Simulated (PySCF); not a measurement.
Isomers of C8H12.

All values: PBE0/def2-SVPD (PySCF) at GFN2-xTB geometries, gas phase, one conformer each. Core orbitals are frozen in the response; Δα² is half the sum of the squared differences of the principal polarisabilities.

Question: Rank by mean static polarisability, lowest first.
A. `[CH2:1]=[C:2]([CH3:3])/[CH:4]=[CH:5]\[C:6](=[CH2:7])[CH3:8]` with C1–C2–C4–C5 -131°, C4–C5–C6–C7 -133°
B. `[CH2:1]=[CH:2][C@H:3]1[CH2:4][C@H:5]2[CH2:6][C@H:7]2[CH2:8]1` with C1–C2–C3–C4 121°, C2–C3–C4–C5 151°, C3–C4–C5–C6 -82°, C4–C5–C6–C7 97°, C5–C6–C7–C8 -97°
C. `[CH3:1][CH2:2][C:3]1=[CH:4][CH2:5][CH:6]=[CH:7][CH2:8]1` with C1–C2–C3–C4 111°, C3–C4–C5–C6 -12°, C4–C5–C6–C7 12°, C6–C7–C8–C3 -13°, C2–C3–C8–C7 -168° (1-ethyl-1,4-cyclohexadiene)
D. `[CH:1](=[C:2]1[CH2:3][CH2:4]1)[CH:5]1[CH2:6][CH2:7][CH2:8]1` with C2–C1–C5–C6 129°, C1–C2–C3–C4 180°, C1–C5–C6–C7 130°, C5–C6–C7–C8 -11°, C6–C7–C8–C5 11°

Answer: B (13.24 Å³), C (13.53 Å³), D (13.96 Å³), A (14.83 Å³).

Question: Rank by polarisability anisotropy Δα, lowest first.
A. `[CH:1](=[C:2]1[CH2:3][CH2:4]1)[CH:5]1[CH2:6][CH2:7][CH2:8]1` with C2–C1–C5–C6 129°, C1–C2–C3–C4 180°, C1–C5–C6–C7 130°, C5–C6–C7–C8 -11°, C6–C7–C8–C5 11°
B. `[CH3:1][C:2]1=[CH:3][CH:4]=[CH:5][C@@H:6]([CH3:7])[CH2:8]1` with C2–C3–C4–C5 -13°, C4–C5–C6–C7 -91°, C5–C6–C8–C2 -44°, C1–C2–C8–C6 -151°
C. `[CH2:1]=[C:2]([CH3:3])[C:4](=[CH2:5])/[CH:6]=[CH:7]\[CH3:8]` with C1–C2–C4–C5 148°, C2–C4–C6–C7 -49°
D. `[CH2:1]=[C:2]([CH3:3])/[CH:4]=[CH:5]\[C:6](=[CH2:7])[CH3:8]` with C1–C2–C4–C5 -131°, C4–C5–C6–C7 -133°
E. `[CH2:1]=[CH:2][C:3](=[CH2:4])[CH:5]=[C:6]([CH3:7])[CH3:8]` with C1–C2–C3–C4 169°, C2–C3–C5–C6 -64°
F. `[CH2:1]=[CH:2][C@H:3]1[CH2:4][C@H:5]2[CH2:6][C@H:7]2[CH2:8]1` with C1–C2–C3–C4 121°, C2–C3–C4–C5 151°, C3–C4–C5–C6 -82°, C4–C5–C6–C7 97°, C5–C6–C7–C8 -97°

Answer: B (4.62 Å³), F (5.07 Å³), C (5.41 Å³), E (5.80 Å³), A (6.99 Å³), D (7.85 Å³).

All values together:

| SMILES | μ (D) | HOMO (eV) | LUMO (eV) | α (Å³) | Δα (Å³) |
| --- | --- | --- | --- | --- | --- |
| CC1=CC=C[C@@H](C)C1 | 0.65 | -5.95 | -0.55 | 13.76 | 4.62 |
| C(=C1CC1)C1CCC1 | 0.23 | -6.92 | 0.30 | 13.96 | 6.99 |
| CCC1=CCC=CC1 | 0.26 | -6.56 | 0.48 | 13.53 | 5.72 |
| C=C(C)C(=C)/C=C\C | 0.48 | -6.39 | -0.86 | 14.62 | 5.41 |
| C=C(C)/C=C\C(=C)C | 0.14 | -6.65 | -0.93 | 14.83 | 7.85 |
| C=CC(=C)C1CCC1 | 0.34 | -6.70 | -0.73 | 13.99 | 5.91 |
| C=C[C@H]1C[C@H]2C[C@H]2C1 | 0.48 | -7.34 | 0.45 | 13.24 | 5.07 |
| C=CC(=C)C=C(C)C | 0.65 | -6.47 | -0.86 | 14.88 | 5.80 |

Conformers: `[CH3:1][C:2]1=[CH:3][CH:4]=[CH:5][C@@H:6]([CH3:7])[CH2:8]1` with C2–C3–C4–C5 -13°, C4–C5–C6–C7 -91°, C5–C6–C8–C2 -44°, C1–C2–C8–C6 -151°; `[CH:1](=[C:2]1[CH2:3][CH2:4]1)[CH:5]1[CH2:6][CH2:7][CH2:8]1` with C2–C1–C5–C6 129°, C1–C2–C3–C4 180°, C1–C5–C6–C7 130°, C5–C6–C7–C8 -11°, C6–C7–C8–C5 11°; `[CH3:1][CH2:2][C:3]1=[CH:4][CH2:5][CH:6]=[CH:7][CH2:8]1` with C1–C2–C3–C4 111°, C3–C4–C5–C6 -12°, C4–C5–C6–C7 12°, C6–C7–C8–C3 -13°, C2–C3–C8–C7 -168°; `[CH2:1]=[C:2]([CH3:3])[C:4](=[CH2:5])/[CH:6]=[CH:7]\[CH3:8]` with C1–C2–C4–C5 148°, C2–C4–C6–C7 -49°; `[CH2:1]=[C:2]([CH3:3])/[CH:4]=[CH:5]\[C:6](=[CH2:7])[CH3:8]` with C1–C2–C4–C5 -131°, C4–C5–C6–C7 -133°; `[CH2:1]=[CH:2][C:3](=[CH2:4])[CH:5]1[CH2:6][CH2:7][CH2:8]1` with C1–C2–C3–C4 -168°, C2–C3–C5–C6 59°, C3–C5–C6–C7 137°, C5–C6–C7–C8 -14°, C6–C7–C8–C5 14°, C3–C5–C8–C7 -135°; `[CH2:1]=[CH:2][C@H:3]1[CH2:4][C@H:5]2[CH2:6][C@H:7]2[CH2:8]1` with C1–C2–C3–C4 121°, C2–C3–C4–C5 151°, C3–C4–C5–C6 -82°, C4–C5–C6–C7 97°, C5–C6–C7–C8 -97°; `[CH2:1]=[CH:2][C:3](=[CH2:4])[CH:5]=[C:6]([CH3:7])[CH3:8]` with C1–C2–C3–C4 169°, C2–C3–C5–C6 -64°.

Timing: 8 timed runs behind this (TDDFT PBE0/def2-SVPD; inputs of 20 atoms) needed 36 s to 2.9 min of wall time each (median 56 s), on one thread of various AMD EPYC, Arm Neoverse and Intel Xeon processors (where recorded). Some hosts were shared with other jobs.
